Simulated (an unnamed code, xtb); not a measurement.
One start, two levels: Ga(Me)(NH2) (intended: SMILES [CH3][Ga][NH2]), positions of Ga1 and N6 exchanged.

```xyz
8

Ga     1.7467     0.6494    -0.1115
C     -1.4284    -0.4706    -0.0251
H     -1.7530    -0.9804     0.8807
H     -0.9005    -1.1646    -0.6762
H     -2.2912    -0.0551    -0.5415
N     -0.0042     1.0905     0.4765
H      2.0690    -0.3124    -0.0198
H      2.5617     1.2433     0.0169
```
Charge 0, spin multiplicity 2.

With GFN2-xTB (xtb 6.7.1) the first stationary point (minimum) lies 420.3 kcal/mol below the start; the exchange is not undone, and it is an isomer of the intended structure (relative to that structure: lost Ga1–C2, N6–H7, N6–H8; formed Ga1–H7, Ga1–H8, C2–N6); point group Cs.

What does PBE0/def2-TZVP, unrestricted in the unnamed code give from the same start?

The same connectivity: the first stationary point (minimum) lies 323.6 kcal/mol below the start; the exchange is not undone (relative to the intended structure: lost Ga1–C2, N6–H7, N6–H8; formed Ga1–H7, Ga1–H8, C2–N6); point group Cs.
Bonds (Å): Ga1–N6 1.815, Ga1–H7 1.562, Ga1–H8 1.562, C2–H3 1.097, C2–H4 1.101, C2–H5 1.101, C2–N6 1.405; angles (°): N6–Ga1–H7 116.4, N6–Ga1–H8 116.4, H7–Ga1–H8 126.3, H3–C2–H4 108.1, H3–C2–H5 108.1, H3–C2–N6 112.9, H4–C2–H5 105.0, H4–C2–N6 111.2, H5–C2–N6 111.1, Ga1–N6–C2 146.2. GFN2-xTB: This xTB method has no spin polarisation; the multiplicity only sets the occupations.
PBE0: Another start of this set ends 43.5 kcal/mol lower at this level (the intended structure, SMILES [CH3][Ga][NH2]; Cs).
PBE0: <S²> = 0.76. Bonds are judged by distance (1.2 times the sum of covalent radii, 1.32 for bridging hydrogen, 1.5 where pieces are held stiffly; atoms across a flat four-ring of two O, N, S or halogen bridges, and doubly bridged s-block atoms, are not joined).
